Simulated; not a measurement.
Results of a calculation; reference values are marked as such.
Ionisation ladder of neptunium, from Np XLV to Np LXVI. Each ion is in the ground configuration listed by NIST, and IE = E(next ion) - E(this ion). Level of theory: Dirac Kohn-Sham, PBE, spin-unpolarised, spherical densities, point nucleus; open shells are shared between the two j in proportion to 2j + 1 (a radial shooting solver on a logarithmic mesh with Libxc functionals).

species        configuration  E (hartree)  IE, Delta-SCF (eV)  -e(HOMO) (eV)   HOMO  IE, NIST (eV)    kind  error (eV)
Np XLV         [Kr] 4d10 4f3  -27671.9941              2143.8         2098.6  4f7/2           2140  theory        +3.8
Np XLVI        [Kr] 4d10 4f2  -27593.2094              2220.6         2174.7  4f7/2           2230  theory        -9.4
Np XLVII       [Kr] 4d10 4f1  -27511.6021              2298.4         2251.9  4f7/2           2310  theory       -11.6
Np XLVIII          [Kr] 4d10  -27427.1358              2700.8         2640.9  4d5/2           2675  theory       +25.8
Np XLIX             [Kr] 4d9  -27327.8826              2774.0         2713.5  4d5/2           2745  theory       +29.0
Np L                [Kr] 4d8  -27225.9404              2847.7         2786.6  4d5/2           2817  theory       +30.7
Np LI               [Kr] 4d7  -27121.2880              2922.1         2860.3  4d5/2           2894  theory       +28.1
Np LII              [Kr] 4d6  -27013.9045              2996.9         2934.6  4d5/2           2969  theory       +27.9
Np LIII             [Kr] 4d5  -26903.7691              3072.4         3009.4  4d5/2           3041  theory       +31.4
Np LIV              [Kr] 4d4  -26790.8616              3148.3         3084.8  4d5/2           3181  theory       -32.7
Np LV               [Kr] 4d3  -26675.1621              3224.8         3160.6  4d5/2           3255  theory       -30.2
Np LVI              [Kr] 4d2  -26556.6511              3301.9         3237.1  4d5/2           3338  theory       -36.1
Np LVII             [Kr] 4d1  -26435.3100              3379.4         3314.0  4d5/2           3413  theory       -33.6
Np LVIII                [Kr]  -26311.1205              3834.8         3687.1  4p3/2           3718  theory      +116.8
Np LIX     [Ar] 3d10 4s2 4p5  -26170.1950              3912.5         3763.6  4p3/2           3792  theory      +120.5
Np LX      [Ar] 3d10 4s2 4p4  -26026.4136              3990.4         3840.3  4p3/2           3872  theory      +118.4
Np LXI     [Ar] 3d10 4s2 4p3  -25879.7680              4068.5         3917.1  4p3/2           3947  theory      +121.5
Np LXII    [Ar] 3d10 4s2 4p2  -25730.2522              4146.7         3994.1  4p3/2           4353  theory      -206.3
Np LXIII   [Ar] 3d10 4s2 4p1  -25577.8624              4225.0         4071.2  4p3/2           4441  theory      -216.0
Np LXIV        [Ar] 3d10 4s2  -25422.5953              4685.0         4644.2  4s1/2           4658  theory       +27.0
Np LXV         [Ar] 3d10 4s1  -25250.4239              4767.1         4725.9  4s1/2           4744  theory       +23.1
Np LXVI            [Ar] 3d10  -25075.2359              7693.1         7524.3  3d5/2           7610  theory       +83.1

Reference values: NIST Atomic Spectra Database (exp. = measured, semi-emp. = semi-empirical, theory = theoretical value adopted there). The ionisation energy per charge of the ion left behind rises most, in proportion, at Np LXVI ([Ar] 3d10), from 73.340 to 116.56 eV. Spin polarisation and multiplet splitting are left out, so open shells lie too high by an amount that depends on their filling. Sharing an open shell by 2j + 1 raises it above the true ground level by a part of the spin-orbit splitting, which enters the differences from NIST.

Beside tabulated values, note that spin-unpolarised runs miss the spin-polarisation part of the exchange energy of open shells.

Cost: 23 timed runs behind this needed 0.09 to 0.15 s of wall time each (median 0.12 s), on one thread (processor not recorded).
